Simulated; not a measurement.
Geometry optimisation, RKS r2SCAN-D4/STO-3G.

Input:

```yaml
crystal:
  periodic: [false, false, false]
  atoms:
    - { symbol: C, position_ang: [0.652, -1.4285, 1.2933] }
    - { symbol: B, position_ang: [1.2224, -0.2441, 0.369] }
    - { symbol: C, position_ang: [0.5394, 0.1206, -1.0557] }
    - { symbol: O, position_ang: [0.5258, 1.528, -1.1847] }
    - { symbol: C, position_ang: [-0.7503, 0.7862, -1.1225] }
    - { symbol: "N", position_ang: [-1.4213, 1.0618, 0.1632] }
    - { symbol: H, position_ang: [-0.3748, -1.0773, 1.6412] }
    - { symbol: H, position_ang: [1.2999, -1.5413, 2.151] }
    - { symbol: H, position_ang: [0.5229, -2.3045, 0.7369] }
    - { symbol: H, position_ang: [2.2786, 0.2208, 0.6777] }
    - { symbol: H, position_ang: [0.9565, -0.3306, -1.955] }
    - { symbol: H, position_ang: [-1.3143, 0.8524, -2.0332] }
    - { symbol: H, position_ang: [-1.9564, 1.9938, 0.0648] }
    - { symbol: H, position_ang: [-2.1933, 0.3334, 0.2826] }
basis:
  gaussian: { orbitals: STO-3G }
hamiltonian:
  xc: r2scan
  dispersion: d4
relax:
  f_tol: 0.02
  max_steps: 40
scf:
  lower_state_search: "off"
```

Launched with:

```bash
$ dft run input.yaml --threads 1 --pin off --max-ram 2048MiB --backend cpu --events-out ev --progress --plain --runs-dir out
```

Where does it end, and by what steps?

It converged. Limits of this set-up: minimal basis. After 23 steps the energy has fallen by 1.980 eV; H10 moved furthest, 1.38 Å. Joined: B2–N6 (2.96 → 1.70 Å).

```json
{"step": "0", "energy less start (eV)": "0.0000", "largest force component (eV/Å)": "4.279", "accepted": "yes"}
{"step": "1", "energy less start (eV)": "-0.5694", "largest force component (eV/Å)": "1.809", "accepted": "yes"}
{"step": "2", "energy less start (eV)": "-0.6760", "largest force component (eV/Å)": "0.615", "accepted": "yes"}
{"step": "3", "energy less start (eV)": "-0.7259", "largest force component (eV/Å)": "0.156", "accepted": "yes"}
{"step": "4", "energy less start (eV)": "-0.7665", "largest force component (eV/Å)": "0.333", "accepted": "yes"}
{"step": "5", "energy less start (eV)": "-0.7770", "largest force component (eV/Å)": "1.080", "accepted": "yes"}
{"step": "6", "energy less start (eV)": "-0.8351", "largest force component (eV/Å)": "0.303", "accepted": "yes"}
{"step": "7", "energy less start (eV)": "-0.8609", "largest force component (eV/Å)": "0.330", "accepted": "yes"}
{"step": "8", "energy less start (eV)": "-0.9394", "largest force component (eV/Å)": "0.908", "accepted": "yes"}
{"step": "9", "energy less start (eV)": "-1.1463", "largest force component (eV/Å)": "1.123", "accepted": "yes"}
{"step": "10", "energy less start (eV)": "-1.4806", "largest force component (eV/Å)": "1.312", "accepted": "yes"}
{"step": "11", "energy less start (eV)": "-1.7467", "largest force component (eV/Å)": "1.141", "accepted": "yes"}
{"step": "12", "energy less start (eV)": "-1.6856", "largest force component (eV/Å)": "3.158", "accepted": "no"}
{"step": "13", "energy less start (eV)": "-1.8763", "largest force component (eV/Å)": "0.372", "accepted": "yes"}
{"step": "14", "energy less start (eV)": "-1.8971", "largest force component (eV/Å)": "0.275", "accepted": "yes"}
{"step": "15", "energy less start (eV)": "-1.9174", "largest force component (eV/Å)": "0.360", "accepted": "yes"}
{"step": "16", "energy less start (eV)": "-1.9533", "largest force component (eV/Å)": "0.213", "accepted": "yes"}
{"step": "17", "energy less start (eV)": "-1.9657", "largest force component (eV/Å)": "0.280", "accepted": "yes"}
{"step": "18", "energy less start (eV)": "-1.9738", "largest force component (eV/Å)": "0.324", "accepted": "yes"}
{"step": "19", "energy less start (eV)": "-1.9794", "largest force component (eV/Å)": "0.044", "accepted": "yes"}
{"step": "20", "energy less start (eV)": "-1.9792", "largest force component (eV/Å)": "0.070", "accepted": "no"}
{"step": "21", "energy less start (eV)": "-1.9799", "largest force component (eV/Å)": "0.028", "accepted": "yes"}
{"step": "22", "energy less start (eV)": "-1.9797", "largest force component (eV/Å)": "0.061", "accepted": "no"}
{"step": "23", "energy less start (eV)": "-1.9800", "largest force component (eV/Å)": "0.009", "accepted": "yes"}
```

```xyz
14
Properties=species:S:1:pos:R:3
C 0.398 -1.287 1.189
B 0.586 0.155 0.518
C 0.796 0.155 -1.105
O 0.511 1.553 -1.625
C -0.595 0.677 -1.353
N -0.947 0.790 0.167
H -0.035 -1.225 2.198
H 1.371 -1.785 1.295
H -0.240 -1.960 0.598
H 1.199 0.945 1.137
H 1.312 -0.503 -1.826
H -1.425 0.509 -2.064
H -1.185 1.774 0.464
H -1.757 0.171 0.434
```

Whether the end is a true minimum wasn't checked by a vibrational analysis.

Time of the run: 81 s on 1 thread of Arm Neoverse V2, on a shared host, peak memory 0.14 GiB.
